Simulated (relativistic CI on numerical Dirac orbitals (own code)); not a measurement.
# Hyperfine structure of Th VI, mass number 229

Method of calculation: Dirac-Coulomb-Breit CI, KLI orbitals optimised for each configuration, QED by a radiative potential, valence Slater integrals scaled by 0.85, P86 correlation energy added to each configuration (own radial code, finite nucleus).

Configuration list (outside the closed core [Xe] 4f14 5d10): 6s²6p⁵, 6s²6p⁴6d, 6s6p⁶, 6s²6p⁴5f, 6s²6p⁴6f, 6s²6p⁴7s, 6s6p⁵6d, 6s²6p³5f6d, 6s²6p⁴7p, 6s6p⁵6f, 6s6p⁵5f, 6s²6p⁴7d. Double excitations out of closed p, d and f shells are left out; levels of such configurations are missing from the list, as are those of other unlisted configurations, and high levels can miss mixing partners.

Nuclear spin I = 5/2, μ = 0.46 μN, Q = 3.11 b (tables of Stone and Pyykkö). The electronic factors are computed for point nuclear moments, without core polarisation or the Bohr-Weisskopf and QED corrections.

```tsv
Level	E (cm⁻¹)	A (MHz)	B (MHz)
6s²6p⁵ ²P°3/2	0.0	738.4	-25600
6s²6p⁵ ²P°1/2	69875.9	9901	
6s²6p⁴5f ⁴F°7/2	133397.3	294.4	-8600
6s²6p⁴5f ⁴F°9/2	136701.1	271.4	-803
6s²6p⁴5f ⁴D°1/2	140323.6	-473.9	
6s²6p⁴5f ²G°9/2	140828.5	339.5	52.9
6s²6p⁴5f ⁴G°11/2	141282.9	293.4	6690
6s²6p⁴5f ²F°7/2	152326.3	228.7	-8460
```

Levels with J = 0, under 50 % of one LS term, or S terms without an open s electron are left out. Small factors come from cancelling terms and can be off by tens of per cent or more.

At this charge configurations can still be misplaced by up to about 7 % of their energy. Levels and lines within the n = 5 or 6 shells can be off by up to 10 % or somewhat more, and those that change n by about 2 %, since core polarisation is missing. Levels that differ in their count of f electrons can be misplaced by several ten thousand cm⁻¹, since the correlation energy of f electrons is missing or only estimated; rates across such gaps can be off by orders of magnitude.

Problem. Give the hyperfine levels of 6s²6p⁵ ²P°1/2 relative to its centre of gravity.

Solution. With K = F(F + 1) − I(I + 1) − J(J + 1), E = AK/2: F = 2: -17330, F = 3: 12380 MHz.

LS names give the leading component of a level, which can be under half, so a name can repeat, a term be missing and a line seem to break the LS rules.

The run behind this took 1.4 s on one thread of Arm Neoverse V2. The host was shared, so the time is rough.
